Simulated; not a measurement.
H I, 1 electrons, occupied as 1s0.5 2p0.5 (fractional occupations, a model configuration).

Calculated with a radial shooting solver on a logarithmic mesh with Libxc functionals: scalar-relativistic Kohn-Sham, PBE, spin-unpolarised, spherical densities, finite nucleus; Gaussian nuclear charge, rms radius 0.8783 fm; without spin polarisation the odd electron is poorly described.

Energy parts (hartree):
| part | energy |
|---|---|
| total | -0.30993 |
| kinetic | 0.30387 |
| electron-nucleus | -0.60945 |
| Hartree | 0.13937 |
| exchange-correlation | -0.14371 |

Orbitals (lengths in bohr, moments of r in powers of bohr; <r^-3> diverges for s and p1/2):
| orbital | occ. | eigenvalue (hartree) | <1/r> | <r> | <r^-3> | <r^2> |
|---|---|---|---|---|---|---|
| 1s | 0.5 | -0.38642 | 1.047 | 1.443 | - | 2.803 |
| 2p | 0.5 | -0.03294 | 0.1718 | 7.353 | 0.01572 | 64.85 |

The highest occupied level is 2p at -0.896 eV. Summed over all electrons, <r^2> = 33.82 bohr^2, which gives a Langevin (diamagnetic) susceptibility term of -26.8 x 10^-6 cm^3/mol. The electron density at the nucleus is 0.1827 e/bohr^3 (large components only). The density falls to 0.001 e/bohr^3 at r = 2.66 bohr.

Empty levels of this run are not shown, since the potential may be unsettled where no density lies.

The calculation behind this took 0.23 s of wall time on one thread (processor not recorded).
